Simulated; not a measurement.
Results of a calculation; reference values are marked as such.
Species: Zn2+. Configuration: [Ar] 3d9 4p1 (not the ground configuration). Code: a radial shooting solver on a logarithmic mesh with Libxc functionals. Model: scalar-relativistic Kohn-Sham, PBEsol, spin-polarised, spherical densities, finite nucleus; open shells are filled with parallel spins first; Fermi nuclear charge, rms radius 3.9283 fm.

Unscreened Slater integrals over Kohn-Sham orbitals (eV). They are taken over the spin-up orbitals.

| integral | value |
|---|---|
| F0(4p,4p) | 9.7580 |
| F2(4p,4p) | 5.1849 |
| F0(4p,3d) | 12.537 |
| F2(4p,3d) | 2.7174 |
| G1(4p,3d) | 1.1097 |
| G3(4p,3d) | 0.94338 |
| F0(4p,3p) | 12.700 |
| F2(4p,3p) | 2.2921 |
| G0(4p,3p) | 0.57494 |
| G2(4p,3p) | 0.65567 |
| F0(4p,3s) | 12.734 |
| G1(4p,3s) | 0.64849 |
| F0(3d,3d) | 30.498 |
| F2(3d,3d) | 14.078 |
| F4(3d,3d) | 8.7523 |
| F0(3d,3p) | 32.403 |
| F2(3d,3p) | 15.274 |
| G1(3d,3p) | 18.824 |
| G3(3d,3p) | 11.441 |
| F0(3d,3s) | 32.988 |
| G2(3d,3s) | 14.286 |
| F0(3p,3p) | 34.802 |
| F2(3p,3p) | 17.370 |
| F0(3p,3s) | 35.449 |
| G1(3p,3s) | 23.438 |
| F0(3s,3s) | 36.157 |

Derived for the open shells (J is the average intra-shell exchange parameter used in DFT+U). 3d: Racah B = F2/49 - 5 F4/441 = 0.1881 eV, C = 35 F4/441 = 0.6946 eV, C/B = 3.69, F4/F2 = 0.622, J = (F2 + F4)/14 = 1.631 eV. 4p: J = F2/5 = 1.037 eV.

Cost: the calculation behind this took 0.23 s on one thread (processor not recorded).
